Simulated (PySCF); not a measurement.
Simulated C 1s region for B(CO)Me3 (`CB(C)(C)<-[C-]#[O+]`), binding energy against the vacuum level.

Every computed line was given a Gaussian of 0.8 eV full width at half maximum and an area set by the number of equivalent atoms; the highest printed point is 100. Level of theory: delta-SCF UKS SCAN, pcX-2 on the ionised atom, pcseg-1 elsewhere, spin-free X2C (PySCF).

binding energy (eV), intensity and a bar:
```
    288.6          0 
    288.8          3 #
    289.0         11 ###
    289.2         32 #########
    289.4         66 ####################
    289.6         96 #############################
    289.8        100 ##############################
    290.0         73 ######################
    290.2         38 ###########
    290.4         14 ####
    290.6          4 #
    290.8          1 
    291.0          0 
    291.2          0 
    291.4          0 
    291.6          0 
    291.8          0 
    292.0          0 
    292.2          0 
    292.4          0 
    292.6          0 
    292.8          0 
    293.0          0 
    293.2          0 
    293.4          0 
    293.6          0 
    293.8          1 
    294.0          5 #
    294.2         13 ####
    294.4         25 #######
    294.6         33 ##########
    294.8         32 ##########
    295.0         21 ######
    295.2         10 ###
    295.4          3 #
    295.6          1 
    295.8          0
```

**Question.** How many maxima does the curve show, and how many computed lines lie under it?

**Answer.** The curve has 2 maxima (at 289.7 and 294.7 eV). Under it lie 2 lines from 2 inequivalent carbon sites.

**Question.** Decompose the envelope and assign each component. Bonds: B1–C2, B1–C4, B1–C8, B1–C12, C2–O3. Hydrogens: H5, H6, H7 on C4; H9, H10, H11 on C8; H13, H14, H15 on C12.

**Answer.** 
| position (eV) | relative area | line | atoms | environment |
| --- | --- | --- | --- | --- |
| 289.72 | 3 | C 1s | C4/C8/C12 | carbon bonded to B and 3 H |
| 294.67 | 1 | C 1s | C2 | carbon bonded to B and O |

**Question.** What are the centre and the root-mean-square width of the whole band?

**Answer.** The area-weighted mean of the lines is 290.96 eV. Their own spread about it is 2.14 eV (rms) and each Gaussian has σ = 0.8/2.355 = 0.34 eV; the variances add, which gives 2.17 eV.

Lowest listed C 1s: C4/C8/C12, bonded to 3 H and B. Highest, 4.95 eV above it: C2, bonded to O and B.

No satellites, vibrations or lifetime broadening are included. The first atom of each set that the bonding makes equivalent was ionised and stands for the set. The unrestricted hole states depart most from a pure doublet (⟨S²⟩ = 0.75; over 0.85 named) for C 1s of C2 (0.97), which makes this value less certain. Isolated species at its PBE0-D3(BJ)/def2-SVP geometry, gas phase.

Time: 35 s wall; peak memory 0.56 GiB. Hardware: Arm Neoverse V1, one thread, shared host with 64 logical CPUs at a one-minute load of 24.
